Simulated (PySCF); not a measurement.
PySCF input file for Al2(mu-Br)2(Me)4 (C4H12Al2Br2), SMILES [CH3][Al]([CH3])[Br].[CH3][Al]([CH3])[Br] (of the two monomers; the molecule is their bridged dimer), neutral, multiplicity 1, IEF-PCM-ωB97X/def2-SVP. Geometry: PBE-D3(BJ)/def2-SVP. The isomer is the one that the SMILES or the coordinates give; other isomers of the formula were not compared.

```python
import numpy as np
from pyscf import gto, scf, dft
from pyscf.solvent import pcm

mol = gto.M(
    atom='''
    Al   -0.00000001    1.72671643   -0.00702004
    Al    0.00000001   -1.72671643   -0.00702005
    Br   -1.81688862   -0.00000001    0.01127322
    C    -0.00000001    2.59941091    1.74556921
    H     0.89477534    3.24638728    1.86679924
    H     0.00000000    1.86454229    2.57596651
    H    -0.89477534    3.24638728    1.86679924
    C    -0.00000001    2.56174521   -1.77793212
    H     0.89481929    3.20588608   -1.91316854
    H    -0.89481932    3.20588608   -1.91316854
    H    -0.00000001    1.80915592   -2.59235263
    Br    1.81688862    0.00000001    0.01127322
    C     0.00000001   -2.59941091    1.74556921
    H     0.89477535   -3.24638728    1.86679923
    H    -0.89477533   -3.24638728    1.86679923
    H     0.00000001   -1.86454229    2.57596650
    C     0.00000000   -2.56174521   -1.77793212
    H     0.89481931   -3.20588607   -1.91316855
    H     0.00000000   -1.80915591   -2.59235264
    H    -0.89481931   -3.20588607   -1.91316855
    ''',
    basis='def2-SVP',
    charge=0,
    spin=0,
    max_memory=1600,
    verbose=3,
)
mf = dft.RKS(mol, xc='wb97x').density_fit(auxbasis='def2-universal-jkfit')
mf.grids.level = 3
mf.conv_tol = 1e-9
mf.max_cycle = 100
mf.kernel()
res = {}
for name, eps in {'water': 78.355, 'methanol': 32.613, 'chloroform': 4.7113}.items():
    s = mf.PCM()
    s.with_solvent.method, s.with_solvent.eps, s.with_solvent.lebedev_order = 'IEF-PCM', eps, 17
    s.kernel(mf.make_rdm1())
    res[name] = (s.e_tot, eps, s.dip_moment(), s.mo_energy, s.converged)
    print(f'{name}: electrostatic solvation free energy {(s.e_tot - mf.e_tot) * 627.509474:.3f} kcal/mol')
```

It prints:

```
converged SCF energy = -5792.14379867394

WARN: PCM is an experimental feature. It is still in testing.
Features and APIs may be changed in the future.

converged SCF energy = -5792.14847664583
Dipole moment(X, Y, Z, Debye):  0.00000,  0.00000, -0.01608
water: electrostatic solvation free energy -2.935 kcal/mol

WARN: PCM is an experimental feature. It is still in testing.
Features and APIs may be changed in the future.

converged SCF energy = -5792.14831883529
Dipole moment(X, Y, Z, Debye):  0.00000,  0.00000, -0.01578
methanol: electrostatic solvation free energy -2.836 kcal/mol

WARN: PCM is an experimental feature. It is still in testing.
Features and APIs may be changed in the future.

converged SCF energy = -5792.14696993268
Dipole moment(X, Y, Z, Debye):  0.00000,  0.00000, -0.01355
chloroform: electrostatic solvation free energy -1.990 kcal/mol
```

The run converged.

Cost: very roughly 4 core-minutes.
